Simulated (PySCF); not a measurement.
**How methods differ on the ionisation energy of Bh¹⁰⁶⁺**

Bh¹⁰⁶⁺ 1s1 (2S) → Bh¹⁰⁷⁺ (bare nucleus), as a difference of total energies. Computed with PySCF 2.14 in an even-tempered Gaussian basis (15 s from 450 bohr⁻², ratio 2.2; 7 p from 680 bohr⁻², ratio 2.4; 4 d from 2000 bohr⁻², ratio 2.4; 3 f from 3100 bohr⁻², ratio 2.4; 3 g from 4600 bohr⁻², ratio 2.4), with scalar relativity by spin-free X2C-1e. The calculations carry no spin-orbit coupling.

| method | ionisation energy (eV) |
| --- | --- |
| UHF | 190795.4 |
| LDA | 190646.0 |
| PBE | 190875.9 |
| PBE0 | 190855.7 |
| r2SCAN | 190852.5 |
| BLYP | 190891.6 |
| M06-L | 190838.0 |

For one electron Hartree-Fock is exact for this Hamiltonian up to the basis; QED and nuclear recoil make up the gap, and the density functionals add self-interaction.

For comparison: 190329 ± 12 eV (theoretical estimate listed by NIST; NIST Atomic Spectra Database, ionization energies).
